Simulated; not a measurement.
Values are calculated unless marked as measured or tabulated.
All-electron atom: neutral rhenium in [Xe] 4f14 5d5 6s2. Level of theory: scalar-relativistic Kohn-Sham, LDA (Slater exchange, Perdew-Wang correlation), spin-unpolarised, spherical densities, finite nucleus; Fermi nuclear charge, rms radius 5.3698 fm (a radial shooting solver on a logarithmic mesh with Libxc functionals).

Local quantities along the radius. ELF = 1/(1 + alpha^2) is the electron localisation function; alpha = (tau - tau_W)/tau_unif compares the Pauli kinetic energy density with that of the uniform gas; 4 pi r^2 rho is in e/bohr. tau is taken from the large components.

r (bohr)	ELF	alpha	4 pi r^2 rho
0.001427	0.999	0.02537	13.87
0.001949	0.999	0.02861	21.62
0.002642	0.999	0.03383	32.38
0.003581	0.998	0.04266	46.73
0.004853	0.997	0.05838	64.16
0.006577	0.992	0.08864	82.40
0.008913	0.977	0.1530	97.05
0.01218	0.912	0.3105	102.9
0.0165	0.684	0.6795	98.13
0.02237	0.381	1.274	91.38
0.03031	0.369	1.308	98.35
0.04108	0.619	0.7843	122.7
0.05568	0.742	0.5902	138.6
0.07546	0.550	0.9043	122.3
0.1031	0.349	1.366	106.9
0.1397	0.620	0.7826	124.1
0.1893	0.691	0.6691	113.1
0.2566	0.297	1.538	70.77
0.3478	0.510	0.9794	73.15
0.4713	0.710	0.6388	73.10
0.6439	0.464	1.074	39.85
0.8727	0.369	1.306	21.09
1.183	0.577	0.8557	13.58
1.603	0.437	1.136	6.871
2.172	0.293	1.554	3.206
2.944	0.384	1.268	1.579
4.022	0.393	1.242	0.5658
5.451	0.182	2.121	0.1150
7.387	0.020	6.996	0.01045
10.01	0.000	51.16	0.0003387

On this mesh the ELF has minima near r = 0.026, 0.10, 0.26, 0.75, 2.2 bohr, which separate the shells, and maxima near 0.056 (0.74), 0.16 (0.72), 0.47 (0.71), 1.2 (0.58), 3.4 (0.42).

Run time: the calculation behind this took 0.14 s of wall time on one thread of Arm Neoverse V2. The host was shared, so the time is rough.
